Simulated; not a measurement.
Question: Ra37+, configuration [Kr] 4d10 4f5 (the NIST ground configuration). All-electron calculation, Dirac Kohn-Sham, B86b exchange with PBE correlation, spin-unpolarised, spherical densities, finite nucleus; open shells fill j = l - 1/2 first; Fermi nuclear charge, rms radius 5.7211 fm. Program: a radial shooting solver on a logarithmic mesh with Libxc functionals. Some entries of the table are withheld. Estimate them.

orbital,occ.,eigenvalue (hartree),<r> (bohr),<1/r> (bohr^-1)
1s1/2,2,-3870.962,0.01457,113.4
2s1/2,2,-753.3364,0.06046,28.42
2p1/2,2,-727.8167,0.04920,28.39
2p3/2,4,-614.7738,0.05889,21.65
3s1/2,2,-225.5161,0.1567,(1)
3p1/2,2,-213.9006,0.1475,10.34
3p3/2,4,-187.9430,0.1646,8.570
3d3/2,4,-169.1724,0.1423,8.461
3d5/2,6,-163.7832,0.1475,8.089
4s1/2,2,-90.23474,0.3299,(2)
4p1/2,2,-85.04305,0.3270,4.583
4p3/2,4,-77.59537,0.3562,3.986
4d3/2,4,-69.26335,0.3478,3.843
4d5/2,6,-67.78505,0.3560,3.717
4f5/2,5,-57.33680,0.3311,3.511
4f7/2,0,-56.91783,0.3347,3.466

Answer: 
(1) 3s1/2 <1/r> (bohr^-1): 10.43
(2) 4s1/2 <1/r> (bohr^-1): 4.674

Cost: the run behind this took 0.19 s of wall time on one thread (processor not recorded).
